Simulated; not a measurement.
Values are calculated unless marked as measured or tabulated.
Neutral bismuth, configuration [Hg] 6p2 7p1 (not the ground configuration). Code: a radial shooting solver on a logarithmic mesh with Libxc functionals. Model: Dirac Kohn-Sham, PBE, spin-unpolarised, spherical densities, point nucleus; open shells fill j = l - 1/2 first.

X-ray form factor f0, the Fourier transform of the density (f0(0) = 83):

sin(theta)/lambda (1/angstrom)  f0 (electrons)
0.05                                    81.098
0.1                                     78.131
0.15                                    74.413
0.2                                     70.308
0.25                                    66.254
0.3                                     62.413
0.4                                     55.517
0.5                                     49.649
0.6                                     44.697
0.8                                     36.864
1                                       30.785
1.25                                    24.811
1.5                                     20.454
2                                       15.526

The calculation behind this took 0.29 s on one thread (processor not recorded).
